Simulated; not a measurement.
`CC(C)C(C)(C)S` → `[CH2]` (triplet) + `CC(C)C(C)S`  (formal loss of a carbene)

Gas-phase electronic energies from the program, PBE0-D4/def2-TZVP geometries. CCSD(T)/CBS adds triple-zeta CCSD(T) − MP2 to the extrapolated MP2 energy (def2 sets, frozen cores). This one scheme is used for every species. DFT in def2-TZVPP. Triplets are unrestricted, without spin–orbit coupling. Each species was taken in one conformer, which may not be the lowest.

```csv
level,ΔE (kJ/mol)
r2SCANh-D4,413.4
PBE-QIDH,434.6
```

(1) What does CCSD(T)/CBS give? (An estimate is asked.)

Largest T1 diagnostic among the species: 0.011.

## Answers

(1) Computed: +440.9 kJ/mol. The listed levels differ from it by -27.5, -6.3 kJ/mol.

From PBE to PBE0 (25 % exact exchange), in def2-TZVPP and without D4, ΔE moves by −6.5 kJ/mol. Leaving LDA and LC-ωPBE aside and taking each functional with its dispersion term where it has one, the values, not all of them listed here, spread over 37.9 kJ/mol, from r2SCAN0-D4 to ωB97X-V. LDA lies +85.2 kJ/mol from PBE without D4.

CCSD(T)/CBS has its own doubt, a few kJ/mol and more with outer-core shells, so smaller differences from it don't rank the levels.

Wall-clock times of runs on species here (3 to 21 atoms): PBE0-D4/def2-TZVP vibrational analysis, 1.9 s on 2 threads; CCSD(T)/def2-TZVPP single point (3 runs), 1 to 21 s each on 2 threads, plus one NVIDIA H100 GPU for 2 of the runs. The processor was AMD EPYC 7R13. The hosts and some GPUs were shared, and the program was a development build.
